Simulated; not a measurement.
All-electron atom: Bk69+ in [Ar] 3d10 (the NIST ground configuration). All-electron calculation, scalar-relativistic Kohn-Sham, BLYP, spin-polarised, spherical densities, finite nucleus; Fermi nuclear charge, rms radius 5.82 fm (estimated from 0.836 A^(1/3) + 0.57 fm). Program: a radial shooting solver on a logarithmic mesh with Libxc functionals.

Radial electron density D(r) = 4 pi r^2 rho(r):

r (bohr),D(r) (e/bohr)
0.0008839,24.91
0.001097,32.48
0.001362,41.90
0.00169,53.34
0.002097,66.81
0.002603,82.04
0.00323,98.33
0.003977,113.8
0.004936,128.0
0.006127,137.9
0.007604,141.7
0.009437,138.6
0.01171,130.6
0.01454,122.9
0.01804,123.0
0.02239,136.3
0.02757,159.4
0.03421,181.5
0.04246,184.9
0.0527,165.4
0.06541,141.6
0.08118,139.1
0.1007,155.5
0.125,154.8
0.1552,113.6
0.1911,57.53
0.2371,17.56
0.2943,2.988
0.3653,0.2512
0.4533,0.009175

D(r) has 3 maxima, at r = 0.00766, 0.0392, 0.113 bohr, and minima at 0.0163, 0.0743 bohr, inside which lie 1.85, 11.04 electrons.

The run behind this took 0.15 s (wall time) on one thread (processor not recorded).
